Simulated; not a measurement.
Es V, configuration [Rn] 5f9. Method: Dirac Kohn-Sham, LDA (Slater exchange, Perdew-Zunger correlation), spin-unpolarised, spherical densities, finite nucleus; open shells fill j = l - 1/2 first; Fermi nuclear charge, rms radius 5.85 fm (estimated from 0.836 A^(1/3) + 0.57 fm); computed with a radial shooting solver on a logarithmic mesh with Libxc functionals.

Radial electron density D(r) = 4 pi r^2 rho(r):

| r (bohr) | D(r) (e/bohr) |
|---|---|
| 0.0009337 | 31.67 |
| 0.001078 | 37.67 |
| 0.001255 | 45.00 |
| 0.001461 | 53.42 |
| 0.001701 | 62.97 |
| 0.001981 | 73.62 |
| 0.002306 | 85.27 |
| 0.002684 | 97.70 |
| 0.003125 | 110.6 |
| 0.003638 | 123.4 |
| 0.004201 | 134.9 |
| 0.004891 | 145.6 |
| 0.005694 | 153.9 |
| 0.006629 | 159.2 |
| 0.007717 | 160.8 |
| 0.008984 | 158.7 |
| 0.01046 | 153.6 |
| 0.01218 | 147.1 |
| 0.01417 | 141.4 |
| 0.01637 | 139.3 |
| 0.01906 | 142.8 |
| 0.02219 | 152.9 |
| 0.02583 | 168.0 |
| 0.03007 | 183.5 |
| 0.035 | 193.7 |
| 0.04075 | 193.6 |
| 0.04744 | 183.2 |
| 0.05523 | 168.3 |
| 0.06378 | 159.4 |
| 0.07425 | 162.9 |
| 0.08644 | 177.9 |
| 0.1006 | 191.4 |
| 0.1171 | 188.3 |
| 0.1364 | 165.3 |
| 0.1588 | 137.2 |
| 0.1848 | 124.4 |
| 0.2152 | 132.1 |
| 0.2485 | 142.9 |
| 0.2893 | 136.9 |
| 0.3368 | 109.2 |
| 0.3921 | 76.56 |
| 0.4564 | 56.44 |
| 0.5314 | 50.66 |
| 0.6186 | 48.92 |
| 0.7201 | 43.32 |
| 0.8383 | 34.36 |
| 0.9682 | 26.29 |
| 1.127 | 19.84 |
| 1.312 | 14.80 |
| 1.528 | 10.25 |
| 1.778 | 6.209 |
| 2.07 | 3.160 |
| 2.41 | 1.306 |
| 2.806 | 0.4247 |
| 3.266 | 0.1048 |
| 3.772 | 0.02079 |
| 4.392 | 0.002658 |
| 5.112 | 0.0002260 |

D(r) has 4 maxima, at r = 0.00766, 0.0376, 0.106, 0.259 bohr, and minima at 0.0162, 0.0664, 0.186 bohr, inside which lie 2.11, 10.80, 30.25 electrons.

The calculation behind this took 0.24 s on one thread (processor not recorded).
